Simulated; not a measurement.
The numbers below are computed, except where a source is named.
All-electron atom: Cs4+ in [Kr] 4d10 5s2 5p3.

Level of theory: scalar-relativistic Kohn-Sham, LDA (Slater exchange, Perdew-Wang correlation), spin-polarised, spherical densities, point nucleus; open shells are filled with parallel spins first (spin-orbit coupling, left out, can overturn this in heavy ions) (a radial shooting solver on a logarithmic mesh with Libxc functionals).

Energy parts (hartree):
part                       energy
total                  -7776.9510
kinetic                 8192.3762
electron-nucleus      -18745.1656
Hartree                 2960.3698
exchange-correlation    -184.5314

Orbitals (lengths in bohr, moments of r in powers of bohr; <r^-3> diverges for s and p1/2; r(max) is where P^2 peaks; r(90%) holds 90 % of the orbital's charge):
\begin{tabular}{lrrrrr}
orbital & occ. & eigenvalue (hartree) & r(90%) & r(max) & <r^-3> \\ \hline
1s up & 1 & -1315.857 & 0.0470 & 0.01680 & - \\
1s down & 1 & -1315.850 & 0.0470 & 0.01680 & - \\
2s up & 1 & -207.8116 & 0.173 & 0.09497 & - \\
2s down & 1 & -207.8076 & 0.173 & 0.09497 & - \\
2p up & 3 & -186.6852 & 0.160 & 0.07620 & 6581 \\
2p down & 3 & -186.6795 & 0.160 & 0.07620 & 6581 \\
3s up & 1 & -44.46453 & 0.440 & 0.2728 & - \\
3s down & 1 & -44.45825 & 0.440 & 0.2728 & - \\
3p up & 3 & -37.66491 & 0.446 & 0.2668 & 1282 \\
3p down & 3 & -37.65807 & 0.446 & 0.2668 & 1282 \\
3d up & 5 & -27.65623 & 0.429 & 0.2202 & 176.6 \\
3d down & 5 & -27.64979 & 0.429 & 0.2202 & 176.6 \\
4s up & 1 & -9.67590 & 1.00 & 0.6421 & - \\
4s down & 1 & -9.66249 & 0.999 & 0.6422 & - \\
4p up & 3 & -7.49688 & 1.08 & 0.6723 & 264.9 \\
4p down & 3 & -7.48203 & 1.08 & 0.6724 & 265.3 \\
4d up & 5 & -4.32265 & 1.26 & 0.7197 & 28.81 \\
4d down & 5 & -4.30144 & 1.25 & 0.7194 & 29.01 \\
5s up & 1 & -2.47591 & 2.33 & 1.502 & - \\
5s down & 1 & -2.38309 & 2.33 & 1.492 & - \\
5p up & 3 & -1.91977 & 2.64 & 1.681 & 42.38 \\
5p down & 0 & -1.82445 & 2.67 & 1.674 & 42.42 \\
\end{tabular}

The highest occupied level is 5p up at -52.240 eV. Summed over all electrons, <r^2> = 32.08 bohr^2, which gives a Langevin (diamagnetic) susceptibility term of -25.4 x 10^-6 cm^3/mol.

The calculation behind this took 0.12 s of wall time on one thread (processor not recorded).
